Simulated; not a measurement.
Problem. Predict a relaxed structure of ScCl porphine (C20H12ClN4Sc), charge 0, singlet, at PBE-D4/def2-SVP.

Solution. 
```xyz
38

C    -3.564    2.419   -0.409
C    -4.030    1.493    0.495
C    -2.926    0.604    0.793
C    -2.991   -0.511    1.647
C    -1.968   -1.440    1.900
C    -2.099   -2.624    2.724
C    -0.891   -3.279    2.678
C    -0.021   -2.496    1.824
C     1.298   -2.837    1.480
C     2.144   -2.146    0.596
C     3.471   -2.574    0.202
C     3.938   -1.649   -0.702
C     2.896   -0.654   -0.861
C     2.954    0.449   -1.729
C     1.937    1.389   -1.968
C     2.006    2.468   -2.933
C     0.798    3.123   -2.886
C    -0.010    2.444   -1.892
C    -1.335    2.775   -1.562
C    -2.174    2.095   -0.663
N    -1.810    0.995    0.084
N     0.707    1.401   -1.344
N     1.822   -0.974   -0.057
N    -0.695   -1.381    1.371
H    -4.112    3.246   -0.877
H    -5.039    1.408    0.918
H    -3.956   -0.695    2.143
H    -3.010   -2.919    3.260
H    -0.610   -4.220    3.167
H     1.699   -3.760    1.923
H     3.974   -3.479    0.566
H     4.900   -1.641   -1.229
H     3.882    0.571   -2.307
H     2.870    2.684   -3.573
H     0.471    3.985   -3.480
H    -1.772    3.636   -2.087
Sc    0.236    0.397    0.528
Cl    1.009    1.698    2.261
```
Point group C4v (tolerance 0.1 Å). The metal has 5 neighbours: N 2.18 Å, N 2.18 Å, N 2.18 Å, N 2.18 Å, Cl 2.30 Å. This is one stationary point.

Single mean-field runs in def2-SVP are fitted with def2-universal-jkfit. The restricted singlet is unstable towards broken spin symmetry in Hartree–Fock (as tested in another run); at PBE-D4/def2-SVP this wasn't settled.

Run time: the PBE-D4/def2-SVP relaxation behind this (38 atoms in its input) took 23 s of wall time on one NVIDIA H100 GPU, with 2 threads of AMD EPYC 7R13. Launch command: `dft run in.yaml --threads 2 --pin off --events-out ev --progress --plain --max-ram 22528MiB --backend cuda --devices 0, --max-vram 18GiB`. The host and GPU were shared, so the time is rough. The program was a development build.
